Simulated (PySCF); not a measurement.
C₅H₃F₃NO (doublet state).
Atom-mapped SMILES: `[NH:1][C:2](=[O:3])/[CH:4]=[CH:5]/[C:6]([F:7])=[C:8]([F:9])[F:10]` (hydrogens: H11 on N1; H12 on C4; H13 on C5)

Cartesian coordinates in Å at the GFN2-xTB level; atoms count from 1:
```xyz
13
C5H3F3NO angstrom
N      2.6146    1.8929    0.4391
C      1.7459    0.9784    0.7577
O      1.9182    0.4369    1.8678
C      0.6705    0.6685   -0.1843
C     -0.2490   -0.2637    0.0979
C     -1.3263   -0.6102   -0.7911
F     -1.4057    0.0445   -1.9628
C     -2.2553   -1.5419   -0.5308
F     -2.2774   -2.2484    0.5864
F     -3.2512   -1.8792   -1.3254
H      3.3535    2.0964    1.1000
H      0.6690    1.2312   -1.1051
H     -0.2113   -0.8049    1.0330
```

The hyperfine couplings belong to this conformer and change with its torsions.

Method: PySCF 2.14.0, UKS B3LYP, pcH-1 on C F H N O, non-relativistic, mean-field spin-orbit, GIAO. The structure is a single GFN2-xTB conformer in the gas phase; no vibrational or solvent corrections. A GFN2-xTB geometry isn't a minimum of the functional, and hyperfine couplings can be far from their values at a DFT geometry. The SCF solution wasn't tested for stability.

Principal values of hyperfine tensors in MHz (contact and dipolar terms together), for some of the nuclei:

```json
{"atom": "H11", "isotope": "1H", "A1": "7.96", "A2": "25.26", "A3": "81.81"}
{"atom": "O3", "isotope": "17O", "A1": "-200.58", "A2": "49.73", "A3": "52.23"}
{"atom": "C2", "isotope": "13C", "A1": "-41.76", "A2": "-28.35", "A3": "-14.12"}
{"atom": "H12", "isotope": "1H", "A1": "4.48", "A2": "7.93", "A3": "13.04"}
{"atom": "C4", "isotope": "13C", "A1": "-7.98", "A2": "-6.88", "A3": "-3.30"}
{"atom": "F10", "isotope": "19F", "A1": "-6.54", "A2": "0.45", "A3": "1.43"}
{"atom": "C5", "isotope": "13C", "A1": "-1.59", "A2": "1.92", "A3": "3.57"}
{"atom": "F9", "isotope": "19F", "A1": "-5.72", "A2": "0.56", "A3": "1.25"}
```

Question: Give the isotropic coupling of each nucleus in MHz and in mT (g = 2.0103), and the anisotropic part.

Answer: a_iso is a third of the trace, T = A − a_iso, and a(mT) = a(MHz)/(g × 13.996).

| atom | a_iso (MHz) | a_iso (mT) | T1 | T2 | T3 |
| --- | --- | --- | --- | --- | --- |
| H11 | 38.34 | 1.363 | -30.38 | -13.08 | 43.46 |
| O3 | -32.88 | -1.168 | -167.71 | 82.60 | 85.10 |
| C2 | -28.08 | -0.998 | -13.68 | -0.27 | 13.95 |
| H12 | 8.49 | 0.302 | -4.00 | -0.56 | 4.56 |
| C4 | -6.05 | -0.215 | -1.93 | -0.83 | 2.76 |
| F10 | -1.55 | -0.055 | -4.98 | 2.00 | 2.98 |
| C5 | 1.30 | 0.046 | -2.89 | 0.62 | 2.27 |
| F9 | -1.30 | -0.046 | -4.42 | 1.86 | 2.56 |

Question: What spin density at the nucleus of H11 lies behind its contact coupling (g_N = 5.58569)?

Answer: a_FC = 800.24 MHz bohr³ × g_N × ρ(0)/(2S). With a_FC = 38.34 MHz and 2S = 1, ρ(0) = 0.008578 bohr⁻³. In magnitude that is 2.7 % of the 1/π = 0.318 of a free hydrogen atom.

Question: N1 (14N, g_N = 0.40376) isn't in the table. Its spin density at the nucleus is 0.08828 bohr⁻³. What is its contact coupling?

Answer: By the same relation, a_FC = 28.5 MHz. Its full tensor has the principal values 1.71, 4.53, 79.33 MHz.

Question: Which nucleus of the table has the largest anisotropic coupling, and what is its form?

Answer: O3: -167.7, 82.6, 85.1 MHz, axial, in the ratio +1:+1:−2, the form that spin in one p orbital centred on that nucleus gives (the nuclear moment is negative).

Question: What first-order splitting does C2 cause when the field lies along A1, A2 or A3 of its tensor (g taken as isotropic, no quadrupole term)?

Answer: 2 lines (I = 1/2), spaced by |A_i|/(g × 13.996): 1.48, 1.01, 0.50 mT along the axes of A1, A2 and A3.

Time and hardware: the PySCF run behind this (13 atoms in its input) needed 97 s (wall time) on one thread of Arm Neoverse V1, with a peak memory of 1 GiB. The host was shared, so the time is rough.
